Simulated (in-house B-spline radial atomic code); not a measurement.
Whole-atom quantities along the 65-electron series, configuration 1s2 2s2 2p6 3s2 3p6 3d10 4s2 4p6 4d10 4f14 5s2 5p1/2(2) 5p3/2(1). Breit and QED terms are first order and not part of the total energy; the density at the nucleus is averaged over the nuclear charge. Computed with an all-electron radial atomic-structure program (B-spline basis): Dirac-Hartree-Fock, jj configuration that fills j = l - 1/2 first, finite nuclei.

```
  ion    Z  E/Z² (Eh)  Σ<r²> (bohr²)  n(0)/Z³ (bohr⁻³)  Lamb diamagnetic shielding (ppm)  repulsion over attraction  Breit energy (eV)  self-energy (eV)  vacuum polarisation (eV)
Am30+   95    -3.3346         6.3618            8.0126                           14239.2                    0.11245            1113.25           1061.16                   -262.75
Cm31+   96    -3.3534         6.1286            8.5178                           14501.1                    0.11109            1156.78           1112.01                    -280.2
Bk32+   97          ?              ?                 ?                                 ?                          ?                  ?                 ?                         ?
Cf33+   98    -3.3911         5.6985            9.4363                           15038.1                    0.10839            1247.91           1220.65                   -318.05
Es34+   99    -3.4101         5.4998            9.9492                           15314.8                    0.10705            1295.67           1278.68                   -338.95
Fm35+  100          ?              ?                 ?                                 ?                          ?                  ?                 ?                         ?
Md36+  101    -3.4486         5.1315            11.045                           15885.6                    0.10439             1395.8           1402.89                      -385
```

Fill in the row of Bk32+.

E/Z² (Eh): -3.3722; Σ<r²> (bohr²): 5.9078; n(0)/Z³ (bohr⁻³): 8.9766; Lamb diamagnetic shielding (ppm): 14767.1; repulsion over attraction: 0.10974; Breit energy (eV): 1201.64; self-energy (eV): 1165.15; vacuum polarisation (eV): -298.56.

Fill in the row of Fm35+.

E/Z² (Eh): -3.4293; Σ<r²> (bohr²): 5.3111; n(0)/Z³ (bohr⁻³): 10.462; Lamb diamagnetic shielding (ppm): 15597; repulsion over attraction: 0.10572; Breit energy (eV): 1344.93; self-energy (eV): 1339.35; vacuum polarisation (eV): -361.15.

With what power of Z does the column «self-energy (eV)» change over this range?

A fit of the logarithm of its size against log Z from Z = 95 to 101 has slope 4.56. One-loop self-energy scales as Z⁴F(Zα), where F varies slowly.

Timing: 7 timed runs behind this took 0.71 to 2.4 s of wall time each (median 1 s), on one thread (processor not recorded).
